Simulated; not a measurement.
Reactions of C2H6BClS (`CB(S)CCl`).

Isolated molecules relaxed with PBE0-D4/def2-TZVP; ΔE leaves out vibrations. CBS: MP2 limit from def2 TZ/QZ plus the TZ coupled-cluster correction, frozen cores. This one scheme is used for every species. DFT in def2-TZVPP. B3LYP here is the variant with VWN-RPA as its local correlation; programs differ in this. def2 core potentials past Kr. For Br, Ga, Sn outer-core shells are correlated without core-valence functions, which leaves a few kJ/mol of doubt a bond. Scalar relativity is left out up to krypton. Each species was taken in one conformer, which may not be the lowest. Close contacts that the SMILES don't draw, and that count in the energies: Cl···B 2.32 Å in `CB([SiH3])CCl`; Al···Cl 2.46 Å in `Cl[CH2][AlH][Cl]`.

```tsv
reaction	CCSD(T)/CBS(def2) (kcal/mol)
`CB(S)CCl` + `B[SiH](O)F` → `BB(C)CCl` + `O[SiH](F)S`	1.8
`CB(S)CCl` + `N[SiH2]S[SiH3]` → `CB([SiH3])CCl` + `N[SiH2]SS`	50.7
`CB(S)CCl` + `[CH3][Al]([Cl])[Br]` → `CB(C)CCl` + `[SH][Al]([Cl])[Br]`	?
`CB(S)CCl` + `CO[SiH](O)[SiH3]` → `COB(C)S` + `O[SiH]([SiH3])CCl`	-2.4
`CB(S)CCl` + `CSC=O` → `CSC(=O)CCl` + `CBS`	?
`CB(S)CCl` + `[SiH3][CH2][AlH][Cl]` → `CB(S)C[SiH3]` + `Cl[CH2][AlH][Cl]`	0.7
`CB(S)CCl` + `[F][SnH3]` → `[F][SnH2][CH2]Cl` + `CBS`	?
`CB(S)CCl` + `[CH3][Ga]([NH2])[OH]` → `CB(N)S` + `[CH3][Ga]([OH])[CH2]Cl`	-9.5
`CB(S)CCl` + `O[SiH2]S` → `CB(S)S` + `O[SiH2]CCl`	1.4
`CB(S)CCl` + `C#[C][Al]([F])[Cl]` → `C#CB(C)CCl` + `[F][Al]([SH])[Cl]`	-1.8
```

Task: Fill in the missing values. (Best estimate.)

Result: The calculation gave: `CB(S)CCl` + `[CH3][Al]([Cl])[Br]` → `CB(C)CCl` + `[SH][Al]([Cl])[Br]`: -3.4 kcal/mol; `CB(S)CCl` + `CSC=O` → `CSC(=O)CCl` + `CBS`: +7.8 kcal/mol; `CB(S)CCl` + `[F][SnH3]` → `[F][SnH2][CH2]Cl` + `CBS`: +5.4 kcal/mol.

Largest T1 diagnostic: 0.016, for `CSC=O`.

Wall-clock times of runs on species here (5 to 14 atoms): PBE0-D4/def2-TZVPP single point (30 runs), 0.85 to 10 s each on 2 to 4 threads; PBE0-D4/def2-TZVP relaxation (30 runs), 4.6 s to 3.9 min each on 2 to 4 threads; CCSD(T)/def2-TZVPP single point (30 runs), 7.5 s to 15 min each on 2 to 4 threads, plus one NVIDIA H100 GPU for one of the runs; PBE0-D4/def2-TZVP vibrational analysis (21 runs), 22 s to 5.2 min each on 2 to 4 threads. They ran on various AMD EPYC, Arm Neoverse and Intel Xeon processors (where recorded). Some hosts and some GPUs were shared, and the program was a development build.
